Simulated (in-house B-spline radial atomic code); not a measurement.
Ionisation energies along the 5-electron series, configuration 1s2 2s2 2p1/2(1), as differences of self-consistent energies. Dirac energy differences include first-order Breit, QED and recoil terms. NIST's values go from ground level to ground level; the uncertainty of those that are theory runs from under 0.1 % in few-electron ions to several per cent in heavy many-electron ones. Computed with an all-electron radial atomic-structure program (B-spline basis): Dirac-Hartree-Fock, jj configuration that fills j = l - 1/2 first, finite nuclei.

```tsv
ion	configuration after	ionisation energy (eV)	IE/(q+1)² (eV)	-ε less Coulomb ΔSCF (eV)	Breit and QED recoil part (eV)	tabulated value (eV)	computed minus tabulated (eV)
Th85+	[He] 2s2	29968.6	4.052	1.2027	-72.6	29970	-1
Pa86+	[He] 2s2	?	?	?	?	?	?
U87+	[He] 2s2	?	?	?	?	?	?
Np88+	[He] 2s2	32504.0	4.1035	1.2641	-83.065	32500	4
Pu89+	[He] 2s2	33386.0	4.1217	1.2864	-86.863	33400	-14
Am90+	[He] 2s2	34287.5	4.1405	1.3097	-90.825	34300	-12
```

Fill in the row of Pa86+.

ionisation energy (eV): 30795.8; IE/(q+1)² (eV): 4.0687; -ε less Coulomb ΔSCF (eV): 1.2223; Breit and QED recoil part (eV): -75.941; tabulated value (eV): 30800; computed minus tabulated (eV): -4.

Fill in the row of U87+.

ionisation energy (eV): 31640.6; IE/(q+1)² (eV): 4.0858; -ε less Coulomb ΔSCF (eV): 1.2428; Breit and QED recoil part (eV): -79.428; tabulated value (eV): 31640; computed minus tabulated (eV): 1.

Timing: 12 timed runs behind this needed 0.09 to 0.19 s of wall time each (median 0.14 s), on one thread (processor not recorded).
